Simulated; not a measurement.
Input (CCSD(T)/aug-cc-pVDZ):

Input:
```yaml
crystal:
  periodic: [false, false, false]
  atoms:
    - {symbol: O, position_ang: [-1.82107467, -0.25968303, 0.01008893]}
    - {symbol: B, position_ang: [-0.82446593, 0.47714154, -0.51343652]}
    - {symbol: B, position_ang: [0.72059215, 0.06902151, 0.02539091]}
    - {symbol: O, position_ang: [1.88599578, -0.08166887, 0.29493958]}
basis:
  gaussian:
    orbitals: aug-cc-pVDZ
magnetization: {spin_polarized: true, initial_magnetization: 2}
correlation: {method: ccsd_t, electrons: outside_noble_gas}
```

Output:

```
Functional definition: HF
integrals: 0.16 GiB planned
898 factors; integrals over basis functions are off by at most 4.2e-4 eV
mean field: 0.23 GiB planned
mean field evaluation 1: about -5410.3850 eV, gradient 3.3e1 eV
mean field evaluation 2: about -5410.3861 eV, gradient 3.3e1 eV
mean field evaluation 4: about -5416.4849 eV, gradient 5.3e0 eV
mean field evaluation 8: about -5417.3070 eV, gradient 8.6e-1 eV
mean field evaluation 16: about -5410.3833 eV, gradient 3.3e1 eV
mean field evaluation 32: about -5416.6609 eV, gradient 3.6e-5 eV
mean field evaluation 64: about -5416.6609 eV, gradient 2.2e-6 eV
mean field evaluation 96: about -5415.0553 eV, gradient 7.6e-2 eV
mean field evaluation 128: about -5412.7887 eV, gradient 5.9e0 eV
mean field evaluation 160: about -5414.9427 eV, gradient 1.6e-2 eV
mean field evaluation 192: about -5416.6609 eV, gradient 1.9e-3 eV
mean field evaluation 224: about -5411.6999 eV, gradient 5.2e0 eV
mean field evaluation 256: about -5415.0557 eV, gradient 2.3e-3 eV
mean field evaluation 288: about -5410.8250 eV, gradient 3.0e-1 eV
mean field evaluation 320: about -5413.6704 eV, gradient 1.1e-3 eV
mean field evaluation 352: about -5408.4511 eV, gradient 9.3e0 eV
mean field evaluation 384: about -5414.9407 eV, gradient 3.6e-2 eV
mean field -5417.36350905 eV, -199.0844369367 hartree, gradient 5.4e-6 eV, S^2 2.008851; 12 other end points of the search recorded, 0 dependent functions left out
determinant -5417.36350905 eV, -199.0844369367 hartree, with singles and doubles -5430.75301071 eV, -199.5764920471 hartree
determinant -5416.66086238 eV, -199.0586151479 hartree, with singles and doubles -5429.94517278 eV, -199.5468045507 hartree
determinant -5415.05573690 eV, -198.9996278746 hartree, with singles and doubles -5428.60543098 eV, -199.4975699475 hartree
determinant -5414.94268517 eV, -198.9954733001 hartree, with singles and doubles -5428.50086283 eV, -199.4937271388 hartree
determinant -5414.12358116 eV, -198.9653717828 hartree, with singles and doubles -5427.66204927 eV, -199.4629013092 hartree
determinant -5414.11429194 eV, -198.9650304103 hartree, with singles and doubles -5427.43356256 eV, -199.4545045776 hartree
determinant -5414.07770507 eV, -198.9636858677 hartree, with singles and doubles -5427.82067513 eV, -199.4687307022 hartree
4 core orbitals not correlated
reference -5417.36350905 eV, -199.0844369367 hartree; 10, 8 occupied and 78, 80 virtual orbitals, 898 factors
second order -12.77030490 eV of doubles, -0.00000000 eV of singles
coupled cluster: 0.51 GiB planned
cycle   1  -13.37272595 eV  change   -3.9e-1 eV  update   2.7e-2
cycle   2  -13.40331264 eV  change   -3.1e-2 eV  update   8.9e-3
cycle   3  -13.40641814 eV  change   -3.1e-3 eV  update   5.6e-3
cycle   4  -13.41256335 eV  change   -6.1e-3 eV  update   3.7e-3
cycle   5  -13.41591453 eV  change   -3.4e-3 eV  update   2.6e-3
cycle   6  -13.41989875 eV  change   -4.0e-3 eV  update   1.7e-3
cycle   7  -13.42048209 eV  change   -5.8e-4 eV  update   8.8e-4
cycle   8  -13.42045239 eV  change    3.0e-5 eV  update   5.7e-4
cycle   9  -13.42028449 eV  change    1.7e-4 eV  update   3.8e-4
cycle  10  -13.42009165 eV  change    1.9e-4 eV  update   2.0e-4
cycle  11  -13.42007587 eV  change    1.6e-5 eV  update   1.1e-4
cycle  12  -13.42006114 eV  change    1.5e-5 eV  update   4.6e-5
cycle  13  -13.42007616 eV  change   -1.5e-5 eV  update   2.1e-5
perturbative correction -0.51763820 eV, -0.0190228531 hartree
Total energy: -5431.30122341 eV, -199.5966384922 hartree
```
